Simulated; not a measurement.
Saddle point of CH₅BO₃, closed shell (CH₅BO₃ ([CH3][O][B]([OH])[OH]) → BH₃O₂ ([OH][BH][OH]) + CH₂O ([CH2][O]); bonds formed: B1–H4; bonds broken: B1–O2, C3–H4), PBE0-D4/def2-TZVP structure:

B1  (-0.608, -0.021, -0.031)
O2  (1.165, -0.647, -0.135)
C3  (1.283, 0.532, 0.270)
H4  (-0.264, 1.077, 0.500)
O5  (-0.996, 0.199, -1.332)
O6  (-1.172, -0.863, 0.903)
H7  (1.482, 1.355, -0.434)
H8  (1.513, 0.748, 1.326)
H9  (-1.338, -0.586, -1.764)
H10  (-1.065, -1.794, 0.698)
(Å)

Energies are electronic, without zero-point energy. Barriers and step energies count from the start structure reached by relaxing down the imaginary mode; all methods use the PBE0-D4 structures, on which another method's saddle can fall below an end. Program: an electronic-structure code. Basis: def2-TZVPP, with def2-QZVPP for the basis limit. Cores are frozen in the correlated methods. B3LYP uses VWN-RPA correlation. Extrapolation: Hartree–Fock as exp(−7.88 √X), correlation as X^−2.97.

```tsv
method	barrier (kJ/mol)	step energy (kJ/mol)
SPW92	?	242.1
PBE-D4	310.3	201.6
BLYP-D4	317.5	183.9
r2SCAN-D4	327.5	218.0
B97M-V	338.7	213.7
PBE0-D4	333.4	219.3
B3LYP-D4	?	201.1
r2SCAN0-D4	343.6	229.3
BHLYP-D4	361.3	217.6
CAM-B3LYP-D4	350.7	212.2
wB97X-V	342.2	211.9
wB97M-V	339.0	210.9
B2PLYP	342.5	200.6
PBE-QIDH	348.0	225.1
RPA on PBE	?	191.7
HF	382.8	204.4
MP2	347.0	211.6
CCSD	355.2	209.2
CCSD(T)	344.3	205.4
```

(1) Fill in the withheld barriers. (An estimate is asked for; the value comes from the calculation.)

T1 diagnostic: at most 0.016.

Results:

(1) Computed: SPW92 319.9; B3LYP-D4 337.1; RPA on PBE 334.2 kJ/mol. Each is the energy of the saddle less that of the start structure, by the same method.

For comparison, the barrier by CCSD(T) at an estimated basis limit (MP2 extrapolated from triple and quadruple zeta, plus CCSD(T) − MP2 in triple zeta) is 348.4 kJ/mol.

Labels in which every atom is bracketed show which atoms are joined, not bond orders.

For scale, one of the runs: CCSD(T)/def2-TZVPP, 225 basis functions, launched by `dft run in.yaml --threads 4 --pin off --events-out ev --progress --plain --max-ram 9574MiB`. The run took 3.4 min on 4 CPU threads of an AMD EPYC (shared host), with 4 GiB of host memory at its peak.
